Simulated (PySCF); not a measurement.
Mapped SMILES: `[NH2:1][SiH2:2][SiH2:3][c:4]1[cH:5][cH:6][cH:7][cH:8][cH:9]1`; H(Xn) means a hydrogen on atom n.

Non-relativistic Hamiltonian, gas phase, equivalent nuclei averaged, a single conformation. Geometry from PBE0-D3(BJ)/def2-SVP; shielding tensors at PBE0/pcSseg-1 (GIAO); PySCF 2.14.

Predict the 2D correlation tables (HSQC, COSY, HMBC).

Answers



HSQC (one-bond C–H):
```
                δH             δC
7.80 (H(C5)/H(C9))  141.8 (C5/C9)
7.47 (H(C6)/H(C8))  133.8 (C6/C8)
      7.47 (H(C7))     134.8 (C7)
```

COSY cross peaks (H two or three bonds apart, from the bond graph; peaks can be absent where the dihedral angle is near 90°):
```
                δH                  δH
7.80 (H(C5)/H(C9))  7.47 (H(C6)/H(C8))
7.47 (H(C6)/H(C8))        7.47 (H(C7))
     4.84 (H(Si2))       4.55 (H(Si3))
```

HMBC (two and three bonds, from the bond graph):
```
                δH                                                    δC
7.80 (H(C5)/H(C9))  141.8 (C5/C9), 135.0 (C4), 134.8 (C7), 133.8 (C6/C8)
7.47 (H(C6)/H(C8))  141.8 (C5/C9), 135.0 (C4), 134.8 (C7), 133.8 (C6/C8)
      7.47 (H(C7))                          141.8 (C5/C9), 133.8 (C6/C8)
     4.84 (H(Si2))                                            135.0 (C4)
     4.55 (H(Si3))                             141.8 (C5/C9), 135.0 (C4)
```

References, each an isolated molecule treated in the same way: ¹H and ¹³C vs TMS.

Short H···H contacts in this conformer between protons four or more bonds apart (candidates for NOE cross peaks, intensity ∝ r⁻⁶): H(Si3)···H(C9) 2.79 Å.

Exchangeable OH/NH protons stand at their gas-phase positions; hydrogen bonding in a real sample shifts them, mostly to higher δ. Shifts are as computed. Against solution values, carbons near 30 ppm lie about +2 ppm off and those near 130 ppm about +5 ppm. Of 1211 compounds with measured shifts, 218 miss one by over three times the rms of a fit or turn the order of signals round; such compounds aren't used in these exercises.

The PBE0/pcSseg-1 NMR shielding run behind this (20 atoms in its input) took 45 s of wall time on one thread of Arm Neoverse V1, with a peak memory of 1 GiB. The host was shared with other jobs, which can slow a run.
